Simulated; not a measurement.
Q: The table gives one normalised radial function P(r) = r R(r) of Fl in [Rn] 5f14 6d10 7s2 7p2 (r in bohr). Method: scalar-relativistic Kohn-Sham, LDA (Slater exchange, VWN5 correlation), spin-polarised, spherical densities, point nucleus; open shells are filled with parallel spins first (spin-orbit coupling, left out, can overturn this in heavy ions); hard spherical wall at 2 bohr; computed with a radial shooting solver on a logarithmic mesh with Libxc functionals.

r,P
0.000503,0.0993
0.0005717,0.1053
0.000655,0.1119
0.0007504,0.1186
0.0008598,0.1254
0.0009772,0.1318
0.00112,0.1384
0.001283,0.1448
0.001458,0.1504
0.00167,0.1558
0.001913,0.1602
0.002192,0.1633
0.002492,0.1649
0.002855,0.1646
0.00327,0.1618
0.003717,0.1565
0.004258,0.1475
0.004879,0.1345
0.00559,0.1169
0.006353,0.0959
0.007278,0.0684
0.008339,0.0358
0.009477,0.0006
0.01086,-0.0407
0.01244,-0.0845
0.01425,-0.1284
0.0162,-0.1670
0.01856,-0.2011
0.02126,-0.2234
0.02416,-0.2288
0.02769,-0.2135
0.03172,-0.1730
0.03634,-0.1062
0.0413,-0.0222
0.04732,0.0815
0.05421,0.1859
0.06161,0.2671
0.07059,0.3142
0.08087,0.3013
0.09266,0.2173
0.1053,0.0779
0.1207,-0.1095
0.1382,-0.2916
0.1571,-0.4061
0.18,-0.4171
0.2062,-0.2885
0.2363,-0.0398
0.2685,0.2417
0.3076,0.4912
0.3524,0.5859
0.4006,0.4763
0.4589,0.1612
0.5258,-0.2638
0.6024,-0.6481
0.6846,-0.8377
0.7844,-0.7662
0.8987,-0.4095
1.021,0.1069
1.17,0.6938
1.341,1.1241
1.536,1.2005
1.746,0.8277
2,0.0000

Which n and l does it have? It may be an empty orbital.

A: n = 7, l = 0: the number of nodes gives n - l - 1 = 6, the rise at small r (about r^(l+1), flatter next to the nucleus through relativity) gives l, and the extent must fit the shell. The curve is that of 7s down; the table hardly tells the two spins apart. 7s down: eigenvalue 96.785 eV, 6 radial nodes at r = 0.00950, 0.0426, 0.112, 0.241, 0.484, 0.997 bohr, <r> = 1.27 bohr, 90 % of the charge inside 1.70 bohr.

Time and hardware: the run behind this needed 0.43 s of wall time on one thread (processor not recorded).
